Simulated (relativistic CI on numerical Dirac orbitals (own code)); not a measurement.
## Level scheme of Fm LXI

These numbers are calculated, not measured: Dirac-Coulomb-Breit CI, KLI orbitals optimised for each configuration, a model potential for QED, unscaled Slater integrals (own radial code, finite nucleus).

Configuration list (outside the closed core [Ar] 3d10): 4s²4p⁶4d⁴, 4s²4p⁶4d³4f, 4s²4p⁵4d⁵, 4s4p⁶4d⁵, 4s4p⁶4d⁴4f, 4s²4p⁶4d³5s, 4s²4p⁶4d³5d, 4s²4p⁶4d³5g, 4p⁶4d⁶, 4p⁵4d⁷, 4s²4p⁶4d²5s², 4s²4p⁶4d4f5s², 4s4p⁶4d²4f5s², 4s²4p⁶4d5s²5d. Double excitations out of closed p, d and f shells are left out; levels of such configurations are missing from the list, as are those of other unlisted configurations, and high levels can miss mixing partners.

The lowest level is 4s²4p⁶4d⁴ ³P0, with 62 % of that term; Hund's rules for 4s²4p⁶4d⁴ give ⁵D with J = 0, of which the calculation keeps J, while another term leads.

| No. | Configuration | Term | J | E (10³ cm⁻¹) | % | Landé g |
| --- | --- | --- | --- | --- | --- | --- |
| 1 | 4s²4p⁶4d⁴ | ³P | 0 | 0.0 | 62 |  |
| 2 | 4s²4p⁶4d⁴ | ⁵D | 1 | 672.5 | 53 | 1.492 |
| 3 | 4s²4p⁶4d⁴ | ³F | 4 | 736.6 | 27 | 1.049 |
| 4 | 4s²4p⁶4d⁴ | ⁵D | 2 | 755.6 | 23 | 1.168 |
| 5 | 4s²4p⁶4d⁴ | ³F | 3 | 769.9 | 32 | 1.089 |
| 6 | 4s²4p⁶4d⁴ | ⁵D | 2 | 1386.7 | 61 | 1.344 |
| 7 | 4s²4p⁶4d⁴ | ⁵D | 0 | 1389.4 | 68 |  |
| 8 | 4s²4p⁶4d⁴ | ³H | 4 | 1408.1 | 41 | 1.130 |
| 9 | 4s²4p⁶4d⁴ | ⁵D | 3 | 1415.7 | 47 | 1.193 |
| 10 | 4s²4p⁶4d⁴ | ³H | 5 | 1436.1 | 65 | 1.081 |
| 11 | 4s²4p⁶4d⁴ | ¹I | 6 | 1453.9 | 57 | 1.062 |
| 12 | 4s²4p⁶4d⁴ | ³D | 1 | 1462.2 | 47 | 1.022 |
| 13 | 4s²4p⁶4d⁴ | ³F | 3 | 1473.3 | 45 | 1.038 |
| 14 | 4s²4p⁶4d⁴ | ³G | 4 | 1482.3 | 50 | 1.031 |
| 15 | 4s²4p⁶4d⁴ | ³F | 2 | 1489.8 | 34 | 1.063 |
| 16 | 4s²4p⁶4d⁴ | ³F | 2 | 1553.6 | 55 | 0.956 |
| 17 | 4s²4p⁶4d⁴ | ³F | 4 | 1579.5 | 64 | 1.167 |
| 18 | 4s²4p⁶4d⁴ | ¹D | 2 | 1647.3 | 53 | 1.078 |
| 19 | 4s²4p⁶4d⁴ | ¹S | 0 | 1737.8 | 59 |  |
| 20 | 4s²4p⁶4d⁴ | ⁵D | 4 | 2124.9 | 44 | 1.181 |
| 21 | 4s²4p⁶4d⁴ | ³F | 3 | 2129.4 | 38 | 1.235 |
| 22 | 4s²4p⁶4d⁴ | ³D | 1 | 2154.8 | 42 | 1.075 |
| 23 | 4s²4p⁶4d⁴ | ³G | 5 | 2166.7 | 65 | 1.133 |
| 24 | 4s²4p⁶4d⁴ | ³H | 6 | 2170.9 | 57 | 1.085 |
| 25 | 4s²4p⁶4d⁴ | ³F | 2 | 2205.0 | 45 | 1.049 |
| 26 | 4s²4p⁶4d⁴ | ³D | 3 | 2215.1 | 37 | 1.082 |
| 27 | 4s²4p⁶4d⁴ | ¹S | 0 | 2248.8 | 63 |  |
| 28 | 4s²4p⁶4d⁴ | ³P | 1 | 2288.6 | 85 | 1.375 |
| 29 | 4s²4p⁶4d⁴ | ³F | 3 | 2290.9 | 62 | 1.054 |
| 30 | 4s²4p⁶4d⁴ | ¹G | 4 | 2293.9 | 60 | 1.050 |
| 31 | 4s²4p⁶4d⁴ | ¹D | 2 | 2308.1 | 51 | 1.115 |
| 32 | 4p⁵4d⁵(2D) | ³F° | 4 | 2822.3 | 30 | 1.289 |
| 33 | 4p⁵4d⁵(2D) | ³P° | 2 | 2854.9 | 23 | 1.233 |
| 34 | 4s²4p⁶4d⁴ | ³F | 4 | 2895.3 | 45 | 1.174 |
| 35 | 4p⁵4d⁵(2D) | ³D° | 3 | 2917.9 | 29 | 1.270 |
| 36 | 4s²4p⁶4d⁴ | ¹D | 2 | 2940.8 | 28 | 1.150 |
| 37 | 4p⁵4d⁵(2F) | ³D° | 1 | 2966.3 | 26 | 0.922 |
| 38 | 4s²4p⁶4d⁴ | ³P | 0 | 3060.4 | 59 |  |
| 39 | 4d³(2D)4f | ³H° | 4 | 3154.5 | 41 | 0.807 |
| 40 | 4d³(2D)4f | ³F° | 2 | 3184.2 | 37 | 0.848 |
| 41 | 4d³(2D)4f | ³G° | 3 | 3243.7 | 39 | 0.807 |
| 42 | 4d³(2D)4f | ³P° | 2 | 3405.7 | 17 | 1.340 |
| 43 | 4d³(2D)4f | ³H° | 5 | 3439.4 | 22 | 1.044 |
| 44 | 4p⁵4d⁵(6S) | ⁷P° | 4 | 3454.5 | 21 | 1.245 |
| 45 | 4d³(2D)4f | ³F° | 3 | 3460.5 | 16 | 1.187 |

Energies count from the lowest computed level; ° marks odd parity. Percentages are summed over parent terms; the parents shown are those of the largest component, closed shells are left out there.

The mean weight of the leading LS term, summed over parents, in these 45 levels is 45 %, and that of the leading jj configuration (from the same eigenvectors) 96 %, so jj coupling describes them better and the LS labels are nominal.

At this charge energies of transitions that change n are usually good to better than 1 %, and those within a shell (Δn = 0) to a few per cent.

LS names give the leading component of a level, which can be under half, so a name can repeat, a term be missing and a line seem to break the LS rules.

Run time: the run behind this took 1.7 s (wall time) on one thread of Arm Neoverse V1. The host was shared with other jobs, which can slow a run.
